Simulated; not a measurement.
Cost and result up the ladder for Mn(dme)(tfac)2 (C₁₄H₁₈F₆MnO₆) (45 atoms). Total charge 0; sextet. Geometry: PBE-D4/def2-SVP.

```xyz
45

Mn    0.037    0.300    0.423
O    -0.286    1.947    1.974
C     0.728    2.295    2.916
C    -0.908    3.056    1.309
C    -0.056    3.503    0.124
O     0.256    2.373   -0.690
C    -0.299    2.379   -2.009
H     0.277    2.812    3.791
H     1.510    2.946    2.467
H     1.208    1.350    3.228
H    -1.885    2.675    0.953
H    -1.074    3.893    2.023
H    -0.599    4.281   -0.456
H     0.903    3.952    0.467
H     0.059    3.266   -2.576
H    -1.408    2.357   -1.982
H     0.064    1.456   -2.499
O    -0.582   -1.653    0.914
C    -1.477   -2.308    0.294
C    -1.324   -3.811    0.255
C    -2.579   -1.708   -0.394
C    -2.741   -0.324   -0.514
C    -3.975    0.223   -1.254
F    -4.697    1.021   -0.433
F    -4.798   -0.740   -1.722
F    -3.591    0.982   -2.314
O    -1.974    0.601   -0.080
H    -0.882   -4.170    1.203
H    -0.608   -4.056   -0.559
H    -2.274   -4.338    0.048
H    -3.324   -2.361   -0.864
O     1.905   -0.016    1.290
C     2.715   -0.939    0.947
C     3.746   -1.343    1.980
C     2.699   -1.612   -0.307
C     1.776   -1.345   -1.332
C     1.808   -2.228   -2.595
F     0.736   -3.066   -2.589
F     2.918   -2.995   -2.690
F     1.728   -1.477   -3.710
O     0.847   -0.477   -1.351
H     3.225   -1.821    2.836
H     4.246   -0.437    2.376
H     4.505   -2.044    1.587
H     3.443   -2.399   -0.483
```

The program on 2 threads of AMD EPYC 7R13 on a shared host and a share (18 GiB) of an NVIDIA H100 80GB HBM3. Times are rough, and most runs start from the orbitals of an earlier one. r2SCAN0-D4/def2-TZVP serves as the yardstick here, not as an exact answer. Differences are given only for rows in sets of like size (and for xTB, whose basis is part of the method), since another set adds its own error. Binding counts from free atoms at the same level (Mn sextet, O triplet, C triplet, H doublet, F doublet; other spins of the atoms weren't run), without zero-point energy or a counterpoise term.

The 6-31G sets use Cartesian d functions. B3LYP takes the VWN-RPA correlation. Correlated methods freeze 31 core orbitals; core or outer-core shells of Mn are correlated, in sets that lack core-valence functions. The rows differ in basis, and correlated rows in double-zeta sets carry the largest basis error. Single mean-field runs in def2-SVP, def2-TZVP are fitted with def2-universal-jkfit.

Run but left out: HF/STO-3G (⟨S²⟩ 9.28, where a pure state has 8.75).

Correlated methods converge slowly with the basis, most of all in double-zeta sets.

```csv
level,functions,wall time,binding energy per atom (eV),difference from r2SCAN0-D4/def2-TZVP (eV)
HF/6-31G,299,3.7 s,2.84,–
B3LYP-D4/6-31G,299,6 s,4.30,–
PBE-D4/def2-SVP,485,6.5 s,4.76,–
PBE0-D4/def2-SVP,485,7.5 s,4.60,–
MP2/def2-SVP,485,8.5 s,4.41,–
PBE-D4/def2-TZVP (with forces),959,13 s,4.65,0.26
r2SCAN-D4/def2-TZVP,959,14 s,4.51,0.12
PBE0-D4/def2-TZVP (with forces),959,17 s,4.51,0.11
r2SCAN0-D4/def2-TZVP,959,19 s,4.39,0.00
B97M-V/def2-TZVP,959,23 s,4.47,0.08
```
